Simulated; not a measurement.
Name a neutral molecule of C, F, O and H with LUMO energy (PBE0/def2-TZVPP) between 1.10 and 1.40 eV and LUMO energy (B3LYP/def2-TZVPP) between 0.80 and 1.10 eV (PBE0-D4/def2-TZVP geometry).

`FCCCOCF` (1.33 eV, 0.98 eV); `CC(O)CF` (1.23 eV, 0.86 eV); `FC1CCOC1` (1.20 eV, 0.85 eV); `CCOCCF` (1.18 eV, 0.83 eV); `CCCOCF` (1.29 eV, 0.94 eV); `COC(F)F` (1.37 eV, 0.99 eV). Other molecules can fit too; these were computed, each in one conformer that needn't be the lowest.

B3LYP here is the variant with VWN-RPA as its local correlation; programs differ in this.

Wall times of runs on species here: PBE0-D4/def2-TZVP vibrational analysis (4 runs), 47 s to 4.8 min each. They ran on 2 to 8 threads of various AMD EPYC and Arm Neoverse processors, plus one NVIDIA H100 GPU for one of the runs. Shared hosts and GPUs; development build.
